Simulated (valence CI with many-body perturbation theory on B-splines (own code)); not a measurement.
## Level structure of Sg91+

Computed by valence CI with perturbative core correlation (CI+MBPT): five valence electrons over a frozen Dirac-Fock core [Ne], a basis of 11 s, 11 p, 10 d, 8 f, 5 g, 2 h functions for each j, with the one-electron correlation potential Σ1 (screened to all orders), the two-electron term Σ2, the three-electron term Σ3, Breit, model QED; selected single and double excitations, second order for the rest, scaled by the run's own slope (own B-spline code, finite nucleus).

The last digits are not significant, and no measured levels were compared; by estimate large intervals hold to a few tenths of a per cent, small ones and those within an open d or f shell to about a per cent. Among the levels kept, up to 3800 cm⁻¹ of a level comes from second order outside the variational space, and about a tenth of that is noise between levels of different J, which matters for small intervals.

Levels 136 to 178 of 178, with energies above the lowest level, (3s^2 3p1/2^2 3p3/2) J=3/2. "Leading %" is the weight of the configuration and term that name the level; weights of strongly mixed levels are sums over their largest components and can fall short. In the jj column 3d3/2^4 stands for four electrons in 3d with j = 3/2. Lifetimes count E1, E2, E3, M1 and M2 decay at the calculated energies, and are blank where another channel may lead or the interval is too uncertain; long ones can be off by a factor of two.

| No. | Configuration | Term | J | E (eV) | Leading % | g | Lifetime | Leading jj |
| --- | --- | --- | --- | --- | --- | --- | --- | --- |
| 136 | 3s 3p2 3d2 | 2D | 5/2 | 5470.6 | 26 | 1.281 | 11.8 fs | 3s 3p1/2 3p3/2 3d3/2^2 (96 %) |
| 137 | 3s 3p2 3d2 | 4P | 1/2 | 5473.9 | 20 | 1.790 | 5.26 fs | 3s 3p1/2 3p3/2 3d3/2^2 (80 %) |
| 138 | 3p4 3d | 2F | 7/2 | 5476.6 | 10 | 1.146 | 5.25 fs | 3s 3p1/2 3p3/2 3d3/2^2 (70 %) |
| 139 | 3s 3p3 3d | 4D° | 3/2 | 5479.5 | 35 | 1.203 | 36.3 fs | 3s 3p1/2 3p3/2^2 3d5/2 (96 %) |
| 140 | 3s 3p3 3d | 2S° | 1/2 | 5480.3 | 43 | 1.458 | 41.6 fs | 3s 3p1/2 3p3/2^2 3d5/2 (95 %) |
| 141 | 3s 3p3 3d | 2F° | 7/2 | 5480.4 | 46 | 1.118 | 43.0 fs | 3s 3p1/2 3p3/2^2 3d5/2 (80 %) |
| 142 | 3s 3p3 3d | 4D° | 5/2 | 5481.0 | 29 | 1.299 | 36.1 fs | 3s 3p1/2 3p3/2^2 3d5/2 (85 %) |
| 143 | 3s 3p3 3d | 2G° | 9/2 | 5490.3 | 40 | 1.128 | 29.3 fs | 3s 3p1/2 3p3/2^2 3d5/2 (58 %) |
| 144 | 3s 3p3 3d | 2P° | 3/2 | 5490.9 | 45 | 1.328 | 36.7 fs | 3s 3p1/2 3p3/2^2 3d5/2 (80 %) |
| 145 | 3s 3p3 3d | 4D° | 7/2 | 5493.6 | 18 | 1.211 | 29.7 fs | 3s 3p1/2 3p3/2^2 3d5/2 (72 %) |
| 146 | 3s2 3d3 | 2D | 3/2 | 5495.3 | 13 | 0.962 | 6.03 fs | 3s 3p1/2 3p3/2 3d3/2^2 (54 %) |
| 147 | 3s 3p3 3d | 4D° | 5/2 | 5498.0 | 24 | 1.177 | 23.6 fs | 3s 3p1/2 3p3/2^2 3d5/2 (71 %) |
| 148 | 3s 3p2 3d2 | 2P | 1/2 | 5506.7 | 38 | 1.141 | 5.40 fs | 3s 3p1/2 3p3/2 3d3/2^2 (99 %) |
| 149 | 3s2 3p2 4p | 2P° | 1/2 | 5507.2 | 48 | 0.642 | 7.97 fs | 3s^2 3p1/2^2 4p1/2 (100 %) |
| 150 | 3s 3p3 3d | 2D° | 5/2 | 5514.6 | 39 | 1.193 | 46.6 fs | 3s 3p1/2 3p3/2^2 3d5/2 (92 %) |
| 151 | 3s 3p3 3d | 4D° | 7/2 | 5519.0 | 36 | 1.199 | 11.1 fs | 3s 3p1/2 3p3/2^2 3d5/2 (89 %) |
| 152 | 3s 3p3 3d | 2P° | 3/2 | 5521.5 | 22 | 1.093 | 43.9 fs | 3s 3p1/2 3p3/2^2 3d5/2 (75 %) |
| 153 | 3s 3p3 3d | 2F° | 7/2 | 5521.8 | 40 | 1.197 | 18.7 fs | 3s 3p1/2 3p3/2^2 3d5/2 (89 %) |
| 154 | 3s 3p3 3d | 2D° | 5/2 | 5526.5 | 30 | 1.075 | 25.1 fs | 3s 3p1/2 3p3/2^2 3d5/2 (82 %) |
| 155 | 3s 3p2 3d2 | 2F | 5/2 | 5528.5 | 29 | 0.965 | 3.88 fs | 3s 3p1/2 3p3/2 3d3/2^2 (88 %) |
| 156 | 3s 3p3 3d | 2S° | 1/2 | 5530.9 | 19 | 1.213 | 29.8 fs | 3s 3p1/2 3p3/2^2 3d5/2 (65 %) |
| 157 | 3s 3p2 3d2 | 2D | 3/2 | 5533.2 | 15 | 0.905 | 4.62 fs | 3s 3p1/2 3p3/2 3d3/2^2 (81 %) |
| 158 | 3s 3p2 3d2 | 2P | 1/2 | 5537.8 | 31 | 1.079 | 4.21 fs | 3s 3p1/2 3p3/2 3d3/2^2 (90 %) |
| 159 | 3s 3p3 3d | 2P° | 3/2 | 5543.3 | 22 | 1.128 | 17.6 fs | 3s 3p1/2 3p3/2^2 3d5/2 (81 %) |
| 160 | 3s 3p3 3d | 2D° | 3/2 | 5550.4 | 22 | 1.191 | 12.8 fs | 3s 3p1/2 3p3/2^2 3d5/2 (77 %) |
| 161 | 3s 3p3 3d | 4D° | 5/2 | 5550.7 | 12 | 1.135 | 11.2 fs | 3s 3p1/2 3p3/2^2 3d5/2 (71 %) |
| 162 | 3s2 3p 3d2 | 4G° | 9/2 | 5552.9 | 44 | 1.132 | 7.51 fs | 3s^2 3p3/2 3d3/2 3d5/2 (66 %) |
| 163 | 3s2 3p 3d2 | 2H° | 11/2 | 5553.5 | 73 | 1.110 | 15.2 fs | 3s^2 3p3/2 3d3/2 3d5/2 (96 %) |
| 164 | 3s2 3p 3d2 | 4F° | 7/2 | 5566.8 | 26 | 1.193 | 5.85 fs | 3s^2 3p3/2 3d3/2 3d5/2 (60 %) |
| 165 | 3s2 3p 3d2 | 2G° | 7/2 | 5569.5 | 39 | 1.080 | 12.0 fs | 3s^2 3p3/2 3d3/2 3d5/2 (92 %) |
| 166 | 3s2 3p 3d2 | 4D° | 5/2 | 5574.5 | 34 | 1.122 | 9.81 fs | 3s^2 3p3/2 3d3/2 3d5/2 (72 %) |
| 167 | 3s2 3p 3d2 | 4P° | 5/2 | 5575.1 | 39 | 1.319 | 7.15 fs | 3s^2 3p3/2 3d3/2 3d5/2 (75 %) |
| 168 | 3s2 3p 3d2 | 4D° | 3/2 | 5581.0 | 21 | 1.083 | 7.04 fs | 3s^2 3p3/2 3d3/2 3d5/2 (66 %) |
| 169 | 3s 3p3 3d | 2S° | 1/2 | 5591.0 | 21 | 1.502 | 5.79 fs | 3s^2 3p3/2 3d3/2 3d5/2 (57 %) |
| 170 | 3s2 3p 3d2 | 2G° | 7/2 | 5600.6 | 31 | 1.092 | 7.10 fs | 3s^2 3p3/2 3d3/2 3d5/2 (76 %) |
| 171 | 3s2 3d3 | 2D | 3/2 | 5602.3 | 26 | 0.812 | 2.97 fs | 3s^2 3d3/2^3 (58 %) |
| 172 | 3s2 3p 3d2 | 2G° | 9/2 | 5603.3 | 58 | 1.069 | 8.49 fs | 3s^2 3p3/2 3d3/2 3d5/2 (83 %) |
| 173 | 3s2 3p 3d2 | 4D° | 5/2 | 5610.5 | 30 | 1.164 | 6.75 fs | 3s^2 3p3/2 3d3/2 3d5/2 (69 %) |
| 174 | 3s2 3p 3d2 | 2D° | 3/2 | 5613.6 | 47 | 0.972 | 9.26 fs | 3s^2 3p3/2 3d3/2 3d5/2 (85 %) |
| 175 | 3s2 3p 3d2 | 4S° | 3/2 | 5623.0 | 22 | 1.309 | 5.51 fs | 3s^2 3p3/2 3d3/2 3d5/2 (60 %) |
| 176 | 3s2 3p 3d2 | 2P° | 1/2 | 5624.0 | 68 | 0.621 | 11.2 fs | 3s^2 3p3/2 3d3/2 3d5/2 (92 %) |
| 177 | 3s2 3p 3d2 | 2F° | 5/2 | 5628.1 | 62 | 0.914 | 7.51 fs | 3s^2 3p3/2 3d3/2 3d5/2 (78 %) |
| 178 | 3s 3p 3d3 | 4F° | 3/2 | 5734.3 | 10 | 0.794 | 232 fs | 3p1/2^2 3p3/2 3d3/2^2 (62 %) |

Where two levels of one J and parity lie close, their mixing, g and order are uncertain.

Run time: the run behind this took 2.5 min on one thread of Arm Neoverse V2. The host was shared with other jobs.
